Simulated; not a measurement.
Values are calculated unless marked as measured or tabulated.
Q: The radon ion Rn+, 85 electrons, occupied as [Hg] 6p5 (the NIST ground configuration). Level of theory: Dirac Kohn-Sham, PBE, spin-unpolarised, spherical densities, finite nucleus; open shells fill j = l - 1/2 first; Fermi nuclear charge, rms radius 5.6915 fm (a radial shooting solver on a logarithmic mesh with Libxc functionals). Some entries of the table are withheld. Estimate them.

| orbital | occ. | eigenvalue (hartree) | <r^2> (bohr^2) |
|---|---|---|---|
| 1s1/2 | 2 | -3614.820 | 0.0003154 |
| 2s1/2 | 2 | (1) | 0.004698 |
| 2p1/2 | 2 | -633.3812 | 0.003278 |
| 2p3/2 | 4 | -532.3047 | 0.004452 |
| 3s1/2 | 2 | -161.5818 | 0.03039 |
| 3p1/2 | 2 | -150.3622 | 0.02747 |
| 3p3/2 | 4 | -127.5019 | 0.03371 |
| 3d3/2 | 4 | (2) | 0.02553 |
| 3d5/2 | 6 | (3) | 0.02721 |
| 4s1/2 | 2 | -38.76431 | 0.1436 |
| 4p1/2 | 2 | -33.80327 | 0.1446 |
| 4p3/2 | 4 | -28.05745 | 0.1742 |
| 4d3/2 | 4 | -19.99725 | 0.1777 |
| 4d5/2 | 6 | -18.92661 | 0.1875 |
| 4f5/2 | 6 | -8.40653 | 0.1937 |
| 4f7/2 | 8 | -8.14778 | 0.1992 |
| 5s1/2 | 2 | -7.70422 | 0.6632 |
| 5p1/2 | 2 | -5.90493 | 0.7407 |
| 5p3/2 | 4 | -4.70432 | 0.9019 |
| 5d3/2 | 4 | -2.12043 | 1.278 |
| 5d5/2 | 6 | -1.95787 | 1.364 |
| 6s1/2 | 2 | -1.11666 | 3.813 |
| 6p1/2 | 2 | (4) | (5) |
| 6p3/2 | 3 | (6) | (7) |
| 7s1/2 | 0 | -0.20833 | 26.28 |

A: 
(1) 2s1/2 eigenvalue (hartree): -657.9301
(2) 3d3/2 eigenvalue (hartree): -109.1581
(3) 3d5/2 eigenvalue (hartree): -104.3715
(4) 6p1/2 eigenvalue (hartree): -0.68653
(5) 6p1/2 <r^2> (bohr^2): 5.255
(6) 6p3/2 eigenvalue (hartree): -0.54199
(7) 6p3/2 <r^2> (bohr^2): 6.761

The calculation behind this took 0.29 s (wall time) on one thread (processor not recorded).
